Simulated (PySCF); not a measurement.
Method: r2SCAN-D4/def2-TZVP // r2SCAN-D4/def2-SVP run with PySCF 2.14.0.

```python
import json, numpy as np
from pyscf import gto, dft
from fastk import lowrank_exchange
atoms = """
Si     4.717433     0.519903     0.303775
Ge     2.402053     0.869315    -0.122867
Ge     1.046265    -0.812568     0.976161
Ge    -1.316200    -0.511630     0.535262
Ge    -2.683957    -2.118916     1.727142
Si    -4.997382    -1.760053     1.297780
H      4.962780     0.558622     1.777536
H      5.121177    -0.822130    -0.215456
H      5.557641     1.566706    -0.354494
H      2.125498     0.822296    -1.637326
H      1.969563     2.258705     0.382021
H      1.291256    -0.749370     2.496136
H      1.477775    -2.212915     0.499772
H     -1.731192     0.914192     0.946816
H     -1.571024    -0.644376    -0.978541
H     -2.395299    -1.992779     3.234812
H     -2.274097    -3.539581     1.296020
H     -5.374710    -0.380725     1.731937
H     -5.848572    -2.747160     2.029806
H     -5.258342    -1.889941    -0.167948
"""
def scf(charge, spin, dm0=None):
    mol = gto.M(atom=atoms, basis='def2-tzvp', ecp={}, charge=charge, spin=spin, verbose=4, max_memory=5040)
    mf = dft.KS(mol, xc='r2scan').density_fit(auxbasis="def2-universal-jkfit")
    mf.disp = 'd4'
    mf.grids.level = 4
    mf.conv_tol = 1e-8
    mf.max_cycle = 60
    mf.kernel(dm0)
    if not mf.converged:
        mf = mf.newton().run(mf.mo_coeff, mf.mo_occ).undo_soscf()
    return mf
mf = scf(0, 0)
lowrank_exchange(mf)  # same exchange matrices as the stock routine, built faster for response steps
e, occ = np.ravel(mf.mo_energy), np.ravel(mf.mo_occ)
ev = 27.211386245988
occupied, empty = np.sort(e[occ > 0]) * ev, np.sort(e[occ == 0]) * ev
print("highest occupied levels (eV):", np.round(occupied[-6:], 3))
print("lowest empty levels (eV):", np.round(empty[:6], 3))
res = dict(converged=bool(mf.converged), energy=mf.e_tot, dispersion=float(mf.get_dispersion()) if mf.do_disp() else 0.0, nlc=bool(mf.do_nlc()), nao=mf.mol.nao, cycles=mf.cycles,
           occupied=occupied[-8:].tolist(), empty=empty[:8].tolist(), dipole=mf.dip_moment().tolist(), s2=float(mf.spin_square()[0]),
           mulliken=mf.mulliken_pop(verbose=3)[1].tolist(), meta_lowdin=mf.mulliken_meta(verbose=3)[1].tolist())
mf.grids = dft.gen_grid.Grids(mf.mol).set(level=2).build()  # coarser grid for the response steps
res["stable_to_uks"] = bool(mf.stability(internal=False, external=True, return_status=True)[3])
for singlet, n in ((True, 6), (False, 3)):
    td = mf.TDA(); td.singlet = singlet; td.nstates = n; td.conv_tol = 1e-4; td.kernel(); td.analyze(verbose=3)
    res["singlets" if singlet else "triplets"] = dict(e=(td.e * ev).tolist(), converged=np.ravel(td.converged).tolist(), f=td.oscillator_strength().tolist() if singlet else None)
dm = mf.make_rdm1()
res["vertical"] = []
for charge, spin in [(1, 1)]:
    ion = scf(charge, spin, np.array([dm / 2, dm / 2]) if dm.ndim == 2 else dm.sum(0))
    res["vertical"].append(dict(charge=charge, spin=spin, energy=ion.e_tot, converged=bool(ion.converged), s2=float(ion.spin_square()[0]), homo=float(np.ravel(ion.mo_energy)[np.ravel(ion.mo_occ) > 0].max() * ev)))
json.dump(res, open("result.json", "w"))
```

Output (fastk is a local helper that only speeds up exchange builds; the second block of atomic charges is the meta-Löwdin one):

```
nuclear repulsion = 1835.33055528082
number of shells = 146
number of NR pGTOs = 638
number of NR cGTOs = 350
basis = def2-tzvp
ecp = {}

******** <class 'pyscf.df.df_jk.DFRKS'> ********
method = DFRKS
initial guess = minao
damping factor = 0
level_shift factor = 0
DIIS = <class 'pyscf.scf.diis.CDIIS'>
diis_start_cycle = 1
diis_space = 8
diis_damp = 0
SCF conv_tol = 1e-08
SCF conv_tol_grad = None
SCF max_cycles = 60
direct_scf = False
XC library pyscf.dft.libxc version 7.1.2
    S. Lehtola, C. Steigemann, M. J. T. Oliveira, and M. A. L. Marques,  SoftwareX 7, 1–5 (2018)
XC functionals = r2scan
    J. W. Furness, A. D. Kaplan, J. Ning, J. P. Perdew, and J. Sun,  J. Phys. Chem. Lett. 11, 8208–8215 (2020)
    J. W. Furness, A. D. Kaplan, J. Ning, J. P. Perdew, and J. Sun,  J. Phys. Chem. Lett. 11, 9248–9248 (2020)
    J. W. Furness, A. D. Kaplan, J. Ning, J. P. Perdew, and J. Sun,  J. Phys. Chem. Lett. 11, 8208–8215 (2020)
    J. W. Furness, A. D. Kaplan, J. Ning, J. P. Perdew, and J. Sun,  J. Phys. Chem. Lett. 11, 9248–9248 (2020)
radial grids:
    Treutler-Ahlrichs [JCP 102, 346 (1995); DOI:10.1063/1.469408] (M4) radial grids

becke partition: Becke, JCP 88, 2547 (1988); DOI:10.1063/1.454033
grids dens level: 4
symmetrized grids: False
small_rho_cutoff = 0
Initial guess from minao.
tot grids = 398496
Calc dispersion correction with DFTD4.
Parameters: xc=r2scan, atm=True
init E= -8892.72539418537
  HOMO = -0.262360247568855  LUMO = -0.0756001211530339  gap/eV = 5.08200
cycle= 1 E= -8895.25540355128  delta_E= -2.53  |g|= 1.35  |ddm|= 3.41
  HOMO = -0.257064268163194  LUMO = -0.0701372426720503  gap/eV = 5.08654
cycle= 2 E= -8895.17661446679  delta_E= 0.0788  |g|= 1.68  |ddm|=  1.1
  HOMO = -0.226793288428308  LUMO = -0.0429232288157966  gap/eV = 5.00336
cycle= 3 E= -8895.3719261524  delta_E= -0.195  |g|= 0.0825  |ddm|= 0.725
  HOMO = -0.240831184519291  LUMO = -0.0542990197269173  gap/eV = 5.07580
cycle= 4 E= -8895.37364690174  delta_E= -0.00172  |g|= 0.0337  |ddm|= 0.139
  HOMO = -0.238871202159713  LUMO = -0.0527401127094826  gap/eV = 5.06488
cycle= 5 E= -8895.37407279315  delta_E= -0.000426  |g|= 0.00937  |ddm|= 0.0478
  HOMO = -0.238620841805934  LUMO = -0.0525138457570904  gap/eV = 5.06423
cycle= 6 E= -8895.3740970984  delta_E= -2.43e-05  |g|= 0.00354  |ddm|= 0.0108
  HOMO = -0.238644538179402  LUMO = -0.0525256472570259  gap/eV = 5.06455
cycle= 7 E= -8895.3740987466  delta_E= -1.65e-06  |g|= 0.000505  |ddm|= 0.00193
  HOMO = -0.238671713962139  LUMO = -0.0525471918677773  gap/eV = 5.06471
cycle= 8 E= -8895.37409881961  delta_E= -7.3e-08  |g|= 0.000106  |ddm|= 0.000578
  HOMO = -0.238659925298593  LUMO = -0.0525362838879069  gap/eV = 5.06468
cycle= 9 E= -8895.37409882319  delta_E= -3.57e-09  |g|= 1.87e-05  |ddm|= 0.000131
  HOMO = -0.238661694585513  LUMO = -0.052538058547924  gap/eV = 5.06468
Extra cycle  E= -8895.37409882317  delta_E= 1.27e-11  |g|= 1.97e-05  |ddm|= 3.73e-05
converged SCF energy = -8895.37409882317
highest occupied levels (eV): [-8.259 -8.061 -7.814 -7.623 -7.501 -6.494]
lowest empty levels (eV): [-1.43  -0.518 -0.374 -0.281 -0.209  0.003]
Calc dispersion correction with DFTD4.
Parameters: xc=r2scan, atm=True
Dipole moment(X, Y, Z, Debye):  0.00376, -0.00160,  0.00121
 ** Mulliken atomic charges  **
charge of    0Si =      0.07178
charge of    1Ge =     -0.01383
charge of    2Ge =     -0.05726
charge of    3Ge =     -0.05739
charge of    4Ge =     -0.01373
charge of    5Si =      0.07173
charge of    6H =     -0.02364
charge of    7H =     -0.02362
charge of    8H =     -0.02612
charge of    9H =      0.01677
charge of   10H =      0.01688
charge of   11H =      0.01957
charge of   12H =      0.01949
charge of   13H =      0.01959
charge of   14H =      0.01952
charge of   15H =      0.01688
charge of   16H =      0.01681
charge of   17H =     -0.02362
charge of   18H =     -0.02617
charge of   19H =     -0.02365
 ** Mulliken atomic charges  **
charge of    0Si =      0.24930
charge of    1Ge =      0.02933
charge of    2Ge =      0.06491
charge of    3Ge =      0.06481
charge of    4Ge =      0.02941
charge of    5Si =      0.24927
charge of    6H =     -0.07140
charge of    7H =     -0.07134
charge of    8H =     -0.06924
charge of    9H =     -0.03171
charge of   10H =     -0.03166
charge of   11H =     -0.03415
charge of   12H =     -0.03399
charge of   13H =     -0.03429
charge of   14H =     -0.03389
charge of   15H =     -0.03170
charge of   16H =     -0.03161
charge of   17H =     -0.07139
charge of   18H =     -0.06928
charge of   19H =     -0.07139
tot grids = 151216
rhf_real2complex: lowest eigs of H = [0.84166878 0.84222944 0.84293599]
<class 'pyscf.df.df_jk.DFRKS'> wavefunction is stable in the real -> complex stability analysis
rhf_external: lowest eigs of H = [0.18506226 0.1964861  0.20123903]
<class 'pyscf.df.df_jk.DFRKS'> wavefunction is stable in the RHF/RKS -> UHF/UKS stability analysis

******** <class 'pyscf.tdscf.rks.TDA'> for <class 'pyscf.df.df_jk.DFRKS'> ********
nstates = 6 singlet
deg_eia_thresh = 1.000e-03
wfnsym = None
conv_tol = 0.0001
eigh lindep = 1e-12
eigh level_shift = 0
eigh max_cycle = 100

Excitation energies (eV)
[5.63858183 6.09785682 6.22815895 6.25337503 6.26352039 6.32933145]

** Singlet excitation energies and oscillator strengths **
Excited State   1:      5.63858 eV    219.89 nm  f=1.8936
Excited State   2:      6.09786 eV    203.32 nm  f=0.0410
Excited State   3:      6.22816 eV    199.07 nm  f=0.0001
Excited State   4:      6.25338 eV    198.27 nm  f=0.0277
Excited State   5:      6.26352 eV    197.95 nm  f=0.0005
Excited State   6:      6.32933 eV    195.89 nm  f=0.0000

******** <class 'pyscf.tdscf.rks.TDA'> for <class 'pyscf.df.df_jk.DFRKS'> ********
nstates = 3 triplet
deg_eia_thresh = 1.000e-03
wfnsym = None
conv_tol = 0.0001
eigh lindep = 1e-12
eigh level_shift = 0
eigh max_cycle = 100

Excitation energies (eV)
[4.62587148 5.61810889 5.67617758]

** Triplet excitation energies and oscillator strengths **
Excited State   1:      4.62587 eV    268.02 nm  f=0.0000
Excited State   2:      5.61811 eV    220.69 nm  f=0.0000
Excited State   3:      5.67618 eV    218.43 nm  f=0.0000

nuclear repulsion = 1835.33055528082
number of shells = 146
number of NR pGTOs = 638
number of NR cGTOs = 350
basis = def2-tzvp
ecp = {}

******** <class 'pyscf.df.df_jk.DFUKS'> ********
method = DFUKS
initial guess = minao
damping factor = 0
level_shift factor = 0
DIIS = <class 'pyscf.scf.diis.CDIIS'>
diis_start_cycle = 1
diis_space = 8
diis_damp = 0
SCF conv_tol = 1e-08
SCF conv_tol_grad = None
SCF max_cycles = 60
direct_scf = False
number electrons alpha = 85  beta = 84
XC library pyscf.dft.libxc version 7.1.2
    S. Lehtola, C. Steigemann, M. J. T. Oliveira, and M. A. L. Marques,  SoftwareX 7, 1–5 (2018)
XC functionals = r2scan
    J. W. Furness, A. D. Kaplan, J. Ning, J. P. Perdew, and J. Sun,  J. Phys. Chem. Lett. 11, 8208–8215 (2020)
    J. W. Furness, A. D. Kaplan, J. Ning, J. P. Perdew, and J. Sun,  J. Phys. Chem. Lett. 11, 9248–9248 (2020)
    J. W. Furness, A. D. Kaplan, J. Ning, J. P. Perdew, and J. Sun,  J. Phys. Chem. Lett. 11, 8208–8215 (2020)
    J. W. Furness, A. D. Kaplan, J. Ning, J. P. Perdew, and J. Sun,  J. Phys. Chem. Lett. 11, 9248–9248 (2020)
radial grids:
    Treutler-Ahlrichs [JCP 102, 346 (1995); DOI:10.1063/1.469408] (M4) radial grids

becke partition: Becke, JCP 88, 2547 (1988); DOI:10.1063/1.454033
grids dens level: 4
symmetrized grids: False
small_rho_cutoff = 0
tot grids = 398496
Calc dispersion correction with DFTD4.
Parameters: xc=r2scan, atm=True
init E= -8895.37363162142
  alpha nocc = 85  HOMO = -0.238660499924372  LUMO = -0.0525368579220231
  beta  nocc = 84  HOMO = -0.275667478662113  LUMO = -0.238660499924368

WARN: HOMO -0.238660499924372 >= LUMO -0.238660499924368

cycle= 1 E= -8895.04266999974  delta_E= 0.331  |g|= 0.149  |ddm|= 0.575
  alpha nocc = 85  HOMO = -0.436389767634831  LUMO = -0.237210951932131
  beta  nocc = 84  HOMO = -0.442871325725602  LUMO = -0.419240502983598
  HOMO = -0.436389767635  LUMO = -0.419240502984  gap/eV = 0.46666
cycle= 2 E= -8895.02439135986  delta_E= 0.0183  |g|= 0.24  |ddm|= 0.547
  alpha nocc = 85  HOMO = -0.409451300899974  LUMO = -0.205325979060802
  beta  nocc = 84  HOMO = -0.425600552753406  LUMO = -0.388115441972937
  HOMO = -0.4094513009  LUMO = -0.388115441973  gap/eV = 0.58058
cycle= 3 E= -8895.06303225263  delta_E= -0.0386  |g|= 0.0521  |ddm|= 0.291
  alpha nocc = 85  HOMO = -0.403634064477869  LUMO = -0.200213439776093
  beta  nocc = 84  HOMO = -0.419277318781368  LUMO = -0.381031079236573
  HOMO = -0.403634064478  LUMO = -0.381031079237  gap/eV = 0.61506
cycle= 4 E= -8895.06441461803  delta_E= -0.00138  |g|= 0.0196  |ddm|= 0.069
  alpha nocc = 85  HOMO = -0.403136609523154  LUMO = -0.199103456929572
  beta  nocc = 84  HOMO = -0.419280201691347  LUMO = -0.379119034498746
  HOMO = -0.403136609523  LUMO = -0.379119034499  gap/eV = 0.65355
cycle= 5 E= -8895.06462360078  delta_E= -0.000209  |g|= 0.009  |ddm|= 0.0264
  alpha nocc = 85  HOMO = -0.403575019055422  LUMO = -0.199354022726844
  beta  nocc = 84  HOMO = -0.418830735462105  LUMO = -0.378700725131441
  HOMO = -0.403575019055  LUMO = -0.378700725131  gap/eV = 0.67686
cycle= 6 E= -8895.06466453194  delta_E= -4.09e-05  |g|= 0.00226  |ddm|= 0.00952
  alpha nocc = 85  HOMO = -0.4038758143196  LUMO = -0.199544188515469
  beta  nocc = 84  HOMO = -0.418878177059912  LUMO = -0.378594959125953
  HOMO = -0.40387581432  LUMO = -0.378594959126  gap/eV = 0.68793
cycle= 7 E= -8895.06466716857  delta_E= -2.64e-06  |g|= 0.00106  |ddm|= 0.00352
  alpha nocc = 85  HOMO = -0.403945150813268  LUMO = -0.199577635187138
  beta  nocc = 84  HOMO = -0.418959065900755  LUMO = -0.378561072256574
  HOMO = -0.403945150813  LUMO = -0.378561072257  gap/eV = 0.69074
cycle= 8 E= -8895.0646669982  delta_E= 1.7e-07  |g|= 0.00102  |ddm|= 0.00276
  alpha nocc = 85  HOMO = -0.403965172568292  LUMO = -0.199591851820761
  beta  nocc = 84  HOMO = -0.418967206311102  LUMO = -0.378556695822818
  HOMO = -0.403965172568  LUMO = -0.378556695823  gap/eV = 0.69140
cycle= 9 E= -8895.06466786251  delta_E= -8.64e-07  |g|= 0.000474  |ddm|= 0.00222
  alpha nocc = 85  HOMO = -0.403976303383732  LUMO = -0.199601941362527
  beta  nocc = 84  HOMO = -0.418958839796122  LUMO = -0.378555799829112
  HOMO = -0.403976303384  LUMO = -0.378555799829  gap/eV = 0.69173
cycle= 10 E= -8895.06466808091  delta_E= -2.18e-07  |g|= 6.25e-05  |ddm|= 0.000749
  alpha nocc = 85  HOMO = -0.403980440214683  LUMO = -0.199603655746223
  beta  nocc = 84  HOMO = -0.418963282246476  LUMO = -0.378557935897383
  HOMO = -0.403980440215  LUMO = -0.378557935897  gap/eV = 0.69178
cycle= 11 E= -8895.0646680835  delta_E= -2.59e-09  |g|= 2.24e-05  |ddm|= 9.01e-05
  alpha nocc = 85  HOMO = -0.40397831572316  LUMO = -0.199601246110833
  beta  nocc = 84  HOMO = -0.418963096683973  LUMO = -0.37855672603164
  HOMO = -0.403978315723  LUMO = -0.378556726032  gap/eV = 0.69176
Extra cycle  E= -8895.06466808365  delta_E= -1.47e-10  |g|= 2.46e-05  |ddm|= 4.35e-05
converged SCF energy = -8895.06466808365  <S^2> = 0.75755685  2S+1 = 2.0075426
```

Cost: very roughly 70 core-minutes.
